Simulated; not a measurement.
Consider the cleavage of the Si–Si bond: `C=C(C)[SiH2][SiH3]` + `O[Si]O` → `O[Si]O[SiH3]` + `C=C(C)[SiH3]`.

Calculated with an electronic-structure code (gas phase, PBE0-D4/def2-TZVP geometries, no zero-point term in ΔE). CCSD(T)/CBS is the MP2 limit (def2-TZVPP, def2-QZVPP) plus CCSD(T) − MP2 in def2-TZVPP, frozen cores. This one scheme is used for every species. Functionals use def2-TZVPP. HSE06 is defined as in plane-wave codes. Each species was taken in one conformer, which may not be the lowest.

(1) Is it downhill or uphill in electronic energy at CCSD(T)/CBS, and by how much? (Estimate.)

(2) What do these levels give: LDA (SPW92), r2SCANh-D4, HSE06-D4, BHLYP-D4, PBE, r2SCAN0, CCSD/def2-SVP, HF/def2-TZVPP, CCSD/def2-TZVPP, CCSD(T)/def2-TZVPP, HF/def2-QZVPP, CCSD/CBS(def2)? (Best estimate.)

Largest T1 diagnostic among the species: 0.015.

Answers

(1) Computed: Downhill: ΔE = -0.97 eV.

(2) Computed: LDA (SPW92) -0.72, r2SCANh-D4 -0.91, HSE06-D4 -0.79, BHLYP-D4 -1.10, PBE -0.73, r2SCAN0 -0.95, CCSD/def2-SVP -1.00, HF/def2-TZVPP -1.29, CCSD/def2-TZVPP -1.03, CCSD(T)/def2-TZVPP -0.98, HF/def2-QZVPP -1.32, CCSD/CBS(def2) -1.02 eV.

The D4 term adds +0.03 eV with B3LYP and +0.02 eV with PBE0; it sums over pairs of atoms, weighted by their polarisabilities, and B3LYP, whose exchange is more repulsive, gets the larger term. Leaving LDA and LC-ωPBE aside and taking each functional with its dispersion term where it has one, the values, not all of them listed here, spread over 0.39 eV, from BHLYP-D4 to PBE-D4. From r2SCAN to r2SCAN0 (25 % exact exchange), in def2-TZVPP and without D4, ΔE moves by −0.04 eV.

B3LYP here is the variant with VWN-RPA as its local correlation; programs differ in this.

Wall-clock times of runs on species here (5 to 15 atoms): HSE06-D4/def2-TZVPP single point, 0.75 s on 2 threads; LC-wPBE/def2-TZVPP single point (3 runs), 3 to 3.9 s each on 2 to 4 threads; MP2/def2-QZVPP single point (2 runs), 29 to 43 s each on 2 to 4 threads; PBE0-D4/def2-TZVP vibrational analysis (4 runs), 16 s to 4.9 min each on 2 to 4 threads. They ran on various AMD EPYC, Arm Neoverse and Intel Xeon processors (where recorded). Some hosts were shared with other jobs. The program was a development build.
